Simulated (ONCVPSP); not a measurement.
# Cutoff test, Hf (Z = 72), ONCV

| Item | Value |
| --- | --- |
| Element | Hf (Z = 72) |
| Generator | ONCVPSP 4.0.1 |
| Type | optimised norm-conserving Vanderbilt (ONCV) |
| Functional | PBE |
| Relativity | scalar-relativistic |
| Frozen core | [Kr] 4d10 4f14 5s2 |
| Valence charge | 10 |
| Reference configuration | 5p6 5d2 6s2 |
| Partial waves | 6s: rc 2.70 bohr, ncon 4, nbas 9, qcut 2.3 1/bohr, 2 projectors, debl 1.1 Ha; 5p: rc 1.85 bohr, ncon 4, nbas 7, qcut 8.9 1/bohr, 1 projector; 5d: rc 2.05 bohr, ncon 3, nbas 7, qcut 5.5 1/bohr, 2 projectors, debl 2.7 Ha; f scattering state at 0.32 Ha: rc 2.80 bohr, ncon 3, nbas 6, qcut 4.3 1/bohr, 2 projectors, debl 2.4 Ha |
| Local potential | polynomial inside 1.70 bohr (lpopt 5, dvloc0 -1 Ha) |
| Core correction | Teter function, fcfact 4.5, rcfact 1.05 |

Problem. For each optimised wave give the share of its norm inside rc, the residual kinetic energy above qcut (Ha) and the cutoffs (Ha) for errors of 10, 1, 0.1 and 0.01 mHa per electron.

Solution.

```
         wave  norm inside rc  residual KE  10 mHa  1 mHa  0.1 mHa  0.01 mHa
           6s           0.291      9.1e-04     1.6    2.7     10.3      29.1
s projector 2           0.138      9.0e-03     2.6    5.8     28.7      43.0
           5p           0.864      6.3e-08    12.8   21.3     26.7      30.9
           5d           0.433      1.8e-05     8.4   11.2     13.5      18.3
d projector 2           0.149      3.6e-04    10.8   13.9     18.2      38.9
f projector 1           0.062      4.8e-06     1.8    4.4      6.8       8.8
f projector 2           0.269      1.0e-02     9.3   23.4     35.0      68.2
```

The occupied waves need 21 Ha and 27 Ha for 1 and 0.1 mHa. Note: ghosts flagged at negative energy: s at -56.0 eV; no localised positive-energy state flagged. A true bound ghost makes a file unfit for plane-wave use. 1 of 4 tests not solved or not reliable.

The ONCVPSP run behind this needed 6.8 s of wall time on one thread (processor not recorded).
